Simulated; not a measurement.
Nd I, 60 electrons, occupied as [Kr] 4d10 4f4.5 5s2 5p5.5 6s2 (fractional occupations, a model configuration). All-electron calculation, scalar-relativistic Kohn-Sham, PBE, spin-polarised, spherical densities, finite nucleus; open shells are filled with parallel spins first (spin-orbit coupling, left out, can overturn this in heavy ions); Fermi nuclear charge, rms radius 4.9123 fm. Program: a radial shooting solver on a logarithmic mesh with Libxc functionals.

Local quantities along the radius. ELF = 1/(1 + alpha^2) is the electron localisation function; alpha = (tau - tau_W)/tau_unif compares the Pauli kinetic energy density with that of the uniform gas (summed over spins); r v_xc is r times the local exchange-correlation potential of spin up (hartree bohr). tau is taken from the large components.

r (bohr)	ELF	alpha	r v_xc
0.001558	0.999	0.02488	-0.1352
0.001814	0.999	0.02566	-0.1465
0.002112	0.999	0.02672	-0.1597
0.002478	0.999	0.02824	-0.1758
0.002885	0.999	0.03014	-0.1932
0.003386	0.999	0.03277	-0.2139
0.003941	0.999	0.03607	-0.2357
0.004588	0.998	0.04043	-0.2597
0.005385	0.998	0.04659	-0.2872
0.006268	0.997	0.05459	-0.3151
0.007356	0.996	0.06635	-0.3460
0.008564	0.993	0.08232	-0.3761
0.00997	0.989	0.1056	-0.4062
0.0117	0.980	0.1426	-0.4368
0.01362	0.962	0.1974	-0.4636
0.01598	0.923	0.2895	-0.4881
0.01861	0.844	0.4296	-0.5070
0.02166	0.706	0.6449	-0.5214
0.02542	0.520	0.9600	-0.5327
0.02959	0.380	1.277	-0.5420
0.03473	0.324	1.445	-0.5597
0.04043	0.363	1.325	-0.6025
0.04707	0.480	1.042	-0.6746
0.05523	0.629	0.7688	-0.7608
0.0643	0.723	0.6192	-0.8316
0.07546	0.744	0.5860	-0.8822
0.08784	0.680	0.6852	-0.9023
0.1023	0.528	0.9446	-0.8981
0.12	0.368	1.312	-0.8857
0.1397	0.342	1.386	-0.9142
0.1626	0.464	1.074	-1.021
0.1909	0.650	0.7345	-1.145
0.2222	0.745	0.5849	-1.215
0.2607	0.723	0.6188	-1.206
0.3035	0.529	0.9430	-1.122
0.3534	0.259	1.690	-1.009
0.4147	0.237	1.793	-1.016
0.4828	0.490	1.020	-1.200
0.5665	0.712	0.6360	-1.335
0.6595	0.735	0.6010	-1.372
0.7678	0.632	0.7638	-1.317
0.901	0.430	1.152	-1.210
1.049	0.308	1.498	-1.128
1.231	0.363	1.326	-1.125
1.433	0.525	0.9504	-1.146
1.668	0.621	0.7812	-1.127
1.958	0.563	0.8802	-1.042
2.279	0.365	1.318	-0.9172
2.675	0.164	2.254	-0.7911
3.114	0.114	2.794	-0.7119
3.625	0.206	1.966	-0.7191
4.254	0.538	0.9269	-0.7428
4.952	0.823	0.4644	-0.7193
5.811	0.918	0.2996	-0.6215
6.765	0.926	0.2832	-0.5225
7.876	0.877	0.3738	-0.4520
9.242	0.674	0.6958	-0.3641
10.76	0.253	1.719	-0.2559
12.63	0.024	6.337	-0.1510
14.7	0.001	31.40	-0.08025

On this mesh the ELF has minima near r = 0.035, 0.14, 0.41, 1.0, 3.1 bohr, which separate the shells, and maxima near 0.075 (0.74), 0.22 (0.75), 0.66 (0.73), 1.7 (0.62), 6.8 (0.93).

Self-consistent cycle (total energy in hartree, residual of the potential): 1: -9622.649610, 3e+00; 2: -9623.050951, 2e+00; 3: -9614.569513, 5e+00; 4: -9623.003381, 1e+00; 5: -9623.080137, 9e-01; 6: -9623.140502, 6e-01; 7: -9623.134387, 7e-01; 8: -9623.194132, 3e-01; 9: -9623.208283, 8e-02; 10: -9623.209506, 2e-02; 11: -9623.209521, 2e-02; 12: -9623.209625, 3e-03; 13: -9623.209630, 5e-04; 14: -9623.209630, 4e-04; 15: -9623.209630, 6e-05; 16: -9623.209629, 2e-04; 17: -9623.209630, 1e-05; 18: -9623.209630, 1e-07; 19: -9623.209630, 8e-08; 20: -9623.209630, 1e-08; 21: -9623.209630, 2e-09.

Cost: the run behind this took 0.52 s of wall time on one thread (processor not recorded).
